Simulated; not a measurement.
All-electron atom: Ra23+ in [Kr] 4d10 4f14 5s2 5p3.

Method: non-relativistic Kohn-Sham, TPSS, spin-polarised, spherical densities, point nucleus; open shells are filled with parallel spins first (spin-orbit coupling, left out, can overturn this in heavy ions); meta-GGA in the generalised Kohn-Sham scheme; relativity is left out, which matters for an element this heavy; computed with a radial shooting solver on a logarithmic mesh with Libxc functionals.

Energy parts (Ry):
total: -45788.1929
kinetic: 45780.3262
electron-nucleus: -106034.8479
Hartree: 15234.3031
exchange-correlation: -767.9743

Orbitals (lengths in bohr, moments of r in powers of bohr; <r^-3> diverges for s and p1/2; r(90%) holds 90 % of the orbital's charge):
orbital  occ.  eigenvalue (Ry)      <r^2>  <r^-3>  r(90%)
1s up       1        -6774.631  0.0003945       -  0.0305
1s down     1        -6774.575  0.0003945       -  0.0305
2s up       1        -1195.995   0.006079       -   0.110
2s down     1        -1195.974   0.006079       -   0.110
2p up       3        -1156.312   0.004471   24480  0.0980
2p down     3        -1156.268   0.004471   24480  0.0980
3s up       1        -325.3795    0.03685       -   0.262
3s down     1        -325.3510    0.03685       -   0.262
3p up       3        -306.2300    0.03371    5491   0.254
3p down     3        -306.1899    0.03371    5490   0.254
3d up       5        -270.6420    0.02562   994.0   0.228
3d down     5        -270.6003    0.02562   994.0   0.228
4s up       1        -108.0140     0.1668       -   0.548
4s down     1        -107.9519     0.1666       -   0.548
4p up       3        -99.29514     0.1680    1399   0.554
4p down     3        -99.22408     0.1677    1399   0.554
4d up       5        -83.15108     0.1680   231.5   0.564
4d down     5        -83.06979     0.1675   231.8   0.563
4f up       7        -60.99065     0.1603   58.25   0.572
4f down     7        -60.89928     0.1593   58.43   0.570
5s up       1        -49.32362     0.6244       -    1.04
5s down     1        -48.72623     0.6240       -    1.04
5p up       3        -45.72508     0.6602   405.3    1.07
5p down     0        -45.13576     0.6611   407.4    1.08

The highest occupied level is 5p up at -622.12 eV. For comparison, the ionisation energy in NIST's Atomic Spectra Database is 660 eV (theoretical). In exact Kohn-Sham theory the highest level is minus the ionisation energy, but local and semilocal functionals leave it too shallow, through self-interaction and a potential that decays too fast; potentials with the right tail come closer. Spin moment in Bohr magnetons: 3. The electron density at the nucleus is 4.914e+05 e/bohr^3. The density falls to 0.001 e/bohr^3 at r = 1.66 bohr. Virial ratio -V/T = 2.00017. The spin density at the nucleus is -2.377 e/bohr^3 (1s -0.905, 2s 0.490, 3s 0.913, 4s 0.638, 5s -3.513).

Run time: the run behind this took 0.22 s (wall time) on one thread (processor not recorded).
